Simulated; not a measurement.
A run on CH6ClGaSi, SMILES `[CH3][Ga]([SiH3])[Cl]` with other settings.

```yaml
crystal:
  periodic: [false, false, false]
  atoms:
    - {symbol: C, position_ang: [-0.936723, 1.572857, -0.768968]}
    - {symbol: Ga, position_ang: [-0.435141, -0.284737, -0.397066]}
    - {symbol: Si, position_ang: [1.255844, -1.210218, 1.048325]}
    - {symbol: Cl, position_ang: [-1.602155, -1.764733, -1.471944]}
    - {symbol: H, position_ang: [-0.084693, 2.113824, -1.188543]}
    - {symbol: H, position_ang: [-1.222112, 2.078123, 0.157094]}
    - {symbol: H, position_ang: [-1.768376, 1.614445, -1.471884]}
    - {symbol: H, position_ang: [1.266356, -2.694447, 1.000345]}
    - {symbol: H, position_ang: [1.012962, -0.772991, 2.451567]}
    - {symbol: H, position_ang: [2.597037, -0.703323, 0.643974]}
basis:
  gaussian: {orbitals: aug-pcseg-2}
total_charge: -1
magnetization: {spin_polarized: true, initial_magnetization: 1}
hamiltonian: {xc: {name: revPBE}, pseudopotentials: {relativity: none}}
scf: {lower_state_search: full}
```

```sh
$ dft run in.yaml --threads 4 --pin off --events-out ev --progress --plain --max-ram 10444MiB
```

Shortened log:

```
Functional definition: revPBE
1671 factors; their error is unknown
mean field evaluation 1: about -73900.6432 eV, gradient 4.5e1 eV
mean field evaluation 2: about -73882.7988 eV, gradient 6.6e1 eV
mean field evaluation 4: about -73908.5435 eV, gradient 1.3e1 eV
mean field evaluation 8: about -73909.8560 eV, gradient 5.9e-1 eV
mean field evaluation 16: about -73909.8192 eV, gradient 3.8e-3 eV
mean field evaluation 160: about -73909.8192 eV, gradient 1.5e-5 eV
mean field -73909.81918462 eV, -2716.1357571601 hartree, gradient 6.6e-6 eV, S^2 0.752846; 14 other end points of the search recorded, 0 dependent functions left out
reference -73909.81930057 eV, -2716.1357614213 hartree; 38, 37 occupied and 305, 306 virtual orbitals, 1671 factors
Total energy: -73909.81930057 eV, -2716.1357614213 hartree
```

Run time 51 s (4 threads of an INTEL XEON PLATINUM 8581C on a shared host); peak host memory 1.9 GiB.

Hardware for the timed run behind this: 4 threads of Intel Xeon Platinum 8581C. The machine was shared, and the program was a development build.
